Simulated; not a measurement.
`C[CH2][SbH][SH]` + H₂ → `[CH3][SbH][SH]` + CH₄  (hydrogenolysis of a C–C bond)

Program: an electronic-structure code. Geometries: PBE0-D4/def2-TZVP. ΔE: electronic, gas phase. CCSD(T)/CBS adds triple-zeta CCSD(T) − MP2 to the extrapolated MP2 energy (def2 sets, frozen cores). This one scheme is used for every species. Functionals use def2-TZVPP. Elements past krypton have def2 core potentials. For Sb outer-core shells are correlated without core-valence functions, which leaves a few kJ/mol of doubt a bond. Each species was taken in one conformer, which may not be the lowest.

| level | ΔE (kJ/mol) |
| --- | --- |
| ωB97X-V | -74.4 |
| B2PLYP | -78.5 |
| PBE | -75.5 |
| r2SCAN | -75.4 |
| PBE0 | -77.9 |
| MP2/def2-QZVPP | -65.8 |
| SCS-MP2/def2-QZVPP | -70.1 |
| MP2/CBS(def2) | -65.1 |

What does CCSD(T)/CBS give? (Estimate.)

The program gave: -70.0 kJ/mol. The listed levels differ from it by -4.4, -8.5, -5.5, -5.4, -7.9, 4.2, -0.1, 4.9 kJ/mol.

Largest T1 diagnostic among the species: 0.012.

The D4 term adds +8.9 kJ/mol with B3LYP and +4.9 kJ/mol with PBE0; it sums over pairs of atoms, weighted by their polarisabilities, and B3LYP, whose exchange is more repulsive, gets the larger term. In def2-TZVPP, CCSD(T) changes the Hartree–Fock value by +22.2 kJ/mol (the triples alone add +4.2 kJ/mol) and MP2 changes it by +27.1 kJ/mol.

B3LYP here is the variant with VWN-RPA as its local correlation; programs differ in this.

CCSD(T)/CBS has its own doubt, a few kJ/mol and more with outer-core shells, so smaller differences from it don't rank the levels.

Wall times of runs on species here (2 to 11 atoms): PBE0-D4/def2-TZVP vibrational analysis (3 runs), 0.15 s to 2.2 min each on 2 threads; CCSD(T)/def2-QZVPP single point (2 runs), 0.15 to 4.8 s each on 2 threads; PBE0-D4/def2-TZVP relaxation (4 runs), 0.15 to 30 s each on 2 to 4 threads; CCSD(T)/def2-TZVPP single point (4 runs), 0.1 s to 3.8 min each on 2 to 4 threads. The processor was Arm Neoverse V1 (where recorded). Some hosts were shared, so the times are rough. The program was a development build.
